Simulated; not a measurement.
All-electron atom: As V in [Ar] 3d10 4s1 (the NIST ground configuration). All-electron calculation, scalar-relativistic Kohn-Sham, PBEsol, spin-polarised, spherical densities, point nucleus; open shells are filled with parallel spins first. Program: a radial shooting solver on a logarithmic mesh with Libxc functionals.

Local quantities along the radius. ELF = 1/(1 + alpha^2) is the electron localisation function; alpha = (tau - tau_W)/tau_unif compares the Pauli kinetic energy density with that of the uniform gas (summed over spins); 4 pi r^2 rho is in e/bohr; -r V(r) is the screened charge that the Kohn-Sham potential of spin up presents (atomic units); s = |grad rho|/(2 (3 pi^2)^(1/3) rho^(4/3)) is the reduced gradient. tau is taken from the large components.

r (bohr)	ELF	alpha	4 pi r^2 rho	-r V(r)	s
0.003821	1.000	0.02067	4.036	32.51	0.4699
0.004976	0.999	0.02264	6.244	32.35	0.4630
0.006479	0.999	0.02574	9.439	32.14	0.4637
0.008437	0.999	0.03063	13.85	31.88	0.4722
0.01099	0.999	0.03861	19.55	31.54	0.4896
0.01431	0.997	0.05237	26.26	31.10	0.5175
0.01863	0.994	0.07787	33.09	30.55	0.5586
0.02426	0.983	0.1297	38.49	29.87	0.6156
0.03158	0.943	0.2455	40.66	29.02	0.6871
0.04113	0.788	0.5190	38.83	28.00	0.7527
0.05312	0.473	1.055	34.91	26.80	0.7387
0.06917	0.293	1.552	33.01	25.36	0.5456
0.09007	0.405	1.211	37.04	23.72	0.3243
0.1173	0.677	0.6910	44.75	21.87	0.3076
0.1527	0.794	0.5088	47.33	19.80	0.4326
0.1989	0.682	0.6833	39.14	17.56	0.6028
0.259	0.312	1.483	27.59	15.19	0.6160
0.3372	0.292	1.557	25.03	12.81	0.2854
0.4391	0.634	0.7591	29.83	10.52	0.2387
0.5717	0.774	0.5398	29.09	8.420	0.4091
0.7444	0.711	0.6373	19.53	6.794	0.6502
0.9694	0.454	1.097	9.212	5.724	0.9751
1.252	0.208	1.953	3.632	5.123	1.296
1.63	0.230	1.832	1.416	4.819	1.558
2.123	0.504	0.9925	0.5130	4.574	2.372
2.765	0.712	0.6366	0.1169	4.409	4.869
3.6	0.705	0.6476	0.01217	4.305	13.26
4.687	0.402	1.218	0.0004261	4.120	51.14

On this mesh the ELF has minima near r = 0.069, 0.29, 1.4 bohr, which separate the shells, and maxima near 0.15 (0.79), 0.57 (0.77), 3.2 (0.74).

Timing: the run behind this needed 0.24 s on one thread (processor not recorded).
